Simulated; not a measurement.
Species: Ce. Configuration: [Xe] 4f1.5 5d1 6s1.5 (fractional occupations, a model configuration).

All-electron calculation, scalar-relativistic Kohn-Sham, LDA (Slater exchange, Perdew-Wang correlation), spin-polarised, spherical densities, point nucleus; open shells are filled with parallel spins first (spin-orbit coupling, left out, can overturn this in heavy ions). Program: a radial shooting solver on a logarithmic mesh with Libxc functionals.

Energy parts (eV):
total: -240927.30
kinetic: 255306.77
electron-nucleus: -584010.99
Hartree: 93296.19
exchange-correlation: -5519.27

Orbitals (lengths in bohr, moments of r in powers of bohr):
| orbital | occ. | eigenvalue (eV) | <r> | <1/r> |
|---|---|---|---|---|
| 1s up | 1 | -40225.80 | 0.02459 | 63.29 |
| 1s down | 1 | -40225.80 | 0.02459 | 63.29 |
| 2s up | 1 | -6438.055 | 0.1053 | 14.59 |
| 2s down | 1 | -6438.023 | 0.1053 | 14.59 |
| 2p up | 3 | -5768.374 | 0.09239 | 13.82 |
| 2p down | 3 | -5768.351 | 0.09239 | 13.82 |
| 3s up | 1 | -1382.049 | 0.2790 | 5.292 |
| 3s down | 1 | -1381.672 | 0.2790 | 5.293 |
| 3p up | 3 | -1169.045 | 0.2770 | 5.014 |
| 3p down | 3 | -1168.670 | 0.2769 | 5.015 |
| 3d up | 5 | -865.6740 | 0.2537 | 4.758 |
| 3d down | 5 | -865.3696 | 0.2537 | 4.759 |
| 4s up | 1 | -276.1153 | 0.6384 | 2.211 |
| 4s down | 1 | -275.0771 | 0.6383 | 2.211 |
| 4p up | 3 | -206.6223 | 0.6764 | 2.038 |
| 4p down | 3 | -205.5750 | 0.6762 | 2.038 |
| 4d up | 5 | -106.6249 | 0.7475 | 1.773 |
| 4d down | 5 | -105.5662 | 0.7474 | 1.773 |
| 4f up | 1.5 | -2.6102 | 1.193 | 1.159 |
| 4f down | 0 | -1.5893 | 1.210 | 1.153 |
| 5s up | 1 | -38.6825 | 1.531 | 0.8662 |
| 5s down | 1 | -37.7575 | 1.533 | 0.8647 |
| 5p up | 3 | -21.6352 | 1.792 | 0.7316 |
| 5p down | 3 | -20.7574 | 1.794 | 0.7304 |
| 5d up | 1 | -2.5218 | 3.197 | 0.4156 |
| 5d down | 0 | -1.7761 | 3.365 | 0.4016 |
| 6s up | 1 | -3.6999 | 4.422 | 0.2844 |
| 6s down | 0.5 | -3.0934 | 4.614 | 0.2727 |
| 6p up | 0 | -1.3608 | 6.001 | 0.2078 |
| 6p down | 0 | -1.0100 | 6.501 | 0.1911 |
| 7s up | 0 | -0.1011 | 14.53 | 0.09085 |
| 7s down | 0 | -0.0571 | 16.97 | 0.07971 |

The highest occupied level is 5d up at -2.522 eV. Spin moment in Bohr magnetons: 3.

Run on one thread of a shared host, so times are rough (Arm Neoverse N1): 0.41 s of CPU time, 0.41 s wall, 14 iterations on 2728 mesh points.
